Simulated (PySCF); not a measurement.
[Gd(MeCN)3]3+ at several levels of theory

Computed with PySCF 2.14.0 (density fitting, no spin-orbit coupling) at the geometry relaxed with TPSS:

```xyz
19
[Gd(MeCN)3]3+ (singlet in the valence; each metal's 4f electrons, 7 of them, lie in its core potential, out of spins and levels)
Gd    0.0000    0.0000    0.0004
N     2.3104    0.0000    0.0000
C     3.4895    0.0000    0.0004
C     4.9246    0.0000    0.0008
H     5.2946    0.0000   -1.0453
H     5.2960    0.9058    0.5219
H     5.2960   -0.9059    0.5219
N    -1.1552    2.0009    0.0000
C    -1.7447    3.0220    0.0004
C    -2.4623    4.2648    0.0008
H    -2.6473    4.5853   -1.0453
H    -3.4325    4.1336    0.5219
H    -1.8635    5.0394    0.5219
N    -1.1552   -2.0009    0.0000
C    -1.7448   -3.0220    0.0004
C    -2.4623   -4.2648    0.0008
H    -2.6473   -4.5852   -1.0453
H    -1.8635   -5.0394    0.5219
H    -3.4325   -4.1335    0.5219
```

```json
{"level": "TPSS", "basis": "Gd lcecp-1-SVP with ECP53, N def2-SVP, C def2-SVP, H def2-SVP", "state": "singlet", "HOMO (eV)": "-19.77", "gap (eV)": "5.01", "charge on Gd1 (e)": "1.83", "population of f-type functions on Gd1 (polarisation alone where 4f lies in the core)": "0.04", "dipole about the centre of mass (D)": "0.02", "largest force component (eV/Å)": "0.01"}
{"level": "wB97X", "basis": "the same", "state": "singlet", "HOMO (eV)": "-23.46", "gap (eV)": "11.54", "charge on Gd1 (e)": "1.92", "population of f-type functions on Gd1 (polarisation alone where 4f lies in the core)": "0.05", "dipole about the centre of mass (D)": "0.01", "largest force component (eV/Å)": "1.64"}
{"level": "BP86", "basis": "the same", "state": "singlet", "HOMO (eV)": "-19.75", "gap (eV)": "4.76", "charge on Gd1 (e)": "1.75", "population of f-type functions on Gd1 (polarisation alone where 4f lies in the core)": "0.04", "dipole about the centre of mass (D)": "0.02", "largest force component (eV/Å)": "0.59"}
{"level": "CAM-B3LYP", "basis": "the same", "state": "singlet", "HOMO (eV)": "-22.41", "gap (eV)": "9.07", "charge on Gd1 (e)": "1.86", "population of f-type functions on Gd1 (polarisation alone where 4f lies in the core)": "0.05", "dipole about the centre of mass (D)": "0.01", "largest force component (eV/Å)": "1.66"}
{"level": "TPSS", "basis": "Gd lcecp-1-TZVP with ECP53, N def2-TZVP, C def2-TZVP, H def2-TZVP", "state": "singlet", "HOMO (eV)": "-19.73", "gap (eV)": "5.03", "charge on Gd1 (e)": "2.09", "population of f-type functions on Gd1 (polarisation alone where 4f lies in the core)": "0.05", "dipole about the centre of mass (D)": "0.01", "largest force component (eV/Å)": "0.94"}
```

In the lcecp rows the 4f levels are missing from HOMO and gap, and the state counts the valence alone.

Charges are Mulliken's, which hang on the basis. The relaxation used the grid (50, 194), these runs (75, 302) or, all-electron (x2c bases, spin-free X2C Hamiltonian), (99, 590).

**Question.** What does revPBE with Gd lcecp-1-SVP with ECP53, N def2-SVP, C def2-SVP, H def2-SVP give here?

**Answer.** state singlet, HOMO (eV) -19.62, gap (eV) 4.69, charge on Gd1 (e) 1.76, population of f-type functions on Gd1 (polarisation alone where 4f lies in the core) 0.04, dipole about the centre of mass (D) 0.02, largest force component (eV/Å) 0.64. Time: 14 s on 4 threads of Arm Neoverse V2 (shared host), from an already converged density.

In the first row's basis the gap widens with exact exchange: 4.7 to 5.0 eV for revPBE, BP86, TPSS (none); 9.1 to 11.5 eV for CAM-B3LYP, wB97X (rising or full at long range).

No frequency check is given that shows the relaxed geometry to be a minimum. An lcecp potential fixes the number of 4f electrons, so in runs with it no electron can move into or out of that shell.
